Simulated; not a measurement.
Ideal-gas functions of `N=CBN` at 400 K and 1 bar, from a frequency run at PBE0-D4/def2-TZVP.

Molar mass 55.88 g/mol, point group Cs (symmetry number 1), electronic degeneracy 1, moments of inertia 11.86, 123.907, 135.767 u Å². Harmonic wavenumbers (cm⁻¹, unscaled): 96, 253, 471, 512, 617, 780, 821, 932, 976, 1149, 1160, 1235, 1363, 1446, 1644, 1704, 2645, 2938, 3431, 3609, 3708.

Use S(trans) = R[1.5 ln M + 2.5 ln T − 1.1517]; rotational temperatures θ = 24.2544 K / I; S(rot) = R[ln(√π/σ · √(T³/θAθBθC)) + 1.5]; for each mode x = 1.438777 ν̃/T, S = R[x/(eˣ − 1) − ln(1 − e⁻ˣ)] and H = RT x/(eˣ − 1); 1 cm⁻¹ = 0.0119627 kJ/mol; R = 8.31446 J/(mol·K).

Question: By hand: the entropy, in J/(mol·K).

Answer: Translation 165.1. Rotation: θ = 2.0451, 0.1957, 0.1786 K, giving 102.9. Vibration, mode by mode: 17.20, 9.38, 4.86, 4.32, 3.21, 2.02, 1.80, 1.31, 1.15, 0.69, 0.67, 0.54, 0.37, 0.29, 0.16, 0.13, 0.01, 0.00, 0.00, 0.00, 0.00, in all 48.1. Electronic 0.0. Sum 316.1 J/(mol·K).

Question: By hand: H − E and G − E in kJ/mol, counted from the electronic energy.

Answer: Zero-point energy ½ × 31490 × 0.0119627 = 188.4; thermal vibration 11.0; translation, rotation and pV give 4 RT = 13.3. H − E = 212.7 kJ/mol, and G − E = 212.7 − 400 × 316.1/1000 = 86.3 kJ/mol.

Vibration gives 15 % of the entropy, 17.2 J/(mol·K) of it from the mode under 150 cm⁻¹: soft modes count most, and the harmonic formula is weakest for them. The sum counts one conformer and one mirror image; others add a mixing term.

Wall-clock times of runs on this molecule (9 atoms): PBE0-D4/def2-TZVP relaxation, 17 s; PBE0-D4/def2-TZVP vibrational analysis, 1.7 min. They ran on 2 threads of Arm Neoverse V1. The hosts were shared with other jobs. The program was a development build.
